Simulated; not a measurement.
The same group exchange along the group B, Al, Ga, In.

Gas-phase electronic energies from the program, PBE0-D4/def2-TZVP geometries. CCSD(T)/CBS is the MP2 limit (def2-TZVPP, def2-QZVPP) plus CCSD(T) − MP2 in def2-TZVPP, frozen cores. This one scheme is used for every species. Functionals use def2-TZVPP. def2 core potentials past Kr. For Ga, In outer-core shells are correlated without core-valence functions, which leaves a few kJ/mol of doubt a bond. Scalar relativity is left out up to krypton. Each species was taken in one conformer, which may not be the lowest.

```
                                                                      reaction  CCSD/CBS(def2) (kJ/mol)  PBE-D4 (kJ/mol)
                       `OB(O)O[SiH3]` + `N=C=CF` → `N=C=C(F)[SiH3]` + `OB(O)O`                       80               60
`[OH][Al]([OH])[O][SiH3]` + `N=C=CF` → `N=C=C(F)[SiH3]` + `[OH][Al]([OH])[OH]`                       99               78
`[OH][Ga]([OH])[O][SiH3]` + `N=C=CF` → `N=C=C(F)[SiH3]` + `[OH][Ga]([OH])[OH]`                       90               69
`[OH][In]([OH])[O][SiH3]` + `N=C=CF` → `N=C=C(F)[SiH3]` + `[OH][In]([OH])[OH]`                       92               68
```

Problem. Give the CCSD(T)/CBS values in the same order. (Best estimate.)

Solution. The program gave: 76, 95, 86, 89 kJ/mol.

Largest T1 diagnostic: 0.017, for `[OH][In]([OH])[OH]`.

Wall times of runs on species here (6 to 10 atoms): PBE-D4/def2-TZVPP single point (10 runs), 1.1 to 3.5 s each; PBE0-D4/def2-TZVP vibrational analysis (7 runs), 27 s to 4.6 min each. They ran on 2 to 4 threads of various AMD EPYC, Arm Neoverse and Intel Xeon processors (where recorded). Some hosts were shared, so the times are rough. The program was a development build.
